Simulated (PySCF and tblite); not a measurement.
Values are calculated unless marked as measured or tabulated.
C₇H₁₃N₃, numbered as in [CH3:1][CH2:2][C:3]([CH3:4])([CH3:5])[n:6]1[cH:7][n:8][n:9][cH:10]1.

Search: ETKDG and KDG, MMFF94s, GFN2-xTB, 90 starts; geometries at GFN2-xTB. Weights use PBE0-D3(BJ)/pcSseg-1 (IEF-PCM, chloroform) energies plus GFN2-xTB zero-point and thermal terms (modes under about 100 cm⁻¹ blended into free rotors). Symmetry numbers and mirror images are counted. Conformers within 3 kcal/mol (GFN2-xTB free energy) were kept, 7 at most. Programs: PySCF with density fitting and tblite.

An NOE distance is ⟨r⁻⁶⟩^(−1/6) over all pairs of like atoms and, for the average, over conformers.

Torsions listed: C1–C2–C3–N6, C2–C3–N6–C7. Of a mirror pair one member is shown.

```tsv
conformer	shape	weight %
1	-57°, -58°	78.2
2	180°, -75°	17.7
3	180°, 180°	4.1
```

Task: Which H–H contacts under 3.5 Å would NOEs report (pairs on one atom left out) at 298.15 K?

Result: 
```csv
pair,in 1 (Å),in 2 (Å),in 3 (Å),average (Å)
H1 ··· H2,2.60,2.59,2.58,2.59
H2 ··· H4/H5,2.96,3.14,3.14,2.99
H4/H5 ··· H7/H10,3.01,2.94,3.11,3.00
H2 ··· H7/H10,3.00,3.21,2.64,3.01
H1 ··· H4/H5,3.39,3.09,3.02,3.30
```

Longer pairs under the limit may be missing.

The run behind this (23 atoms in its input) took 2.4 min on one thread of Intel Xeon Platinum 8581C. The host was shared with other jobs.
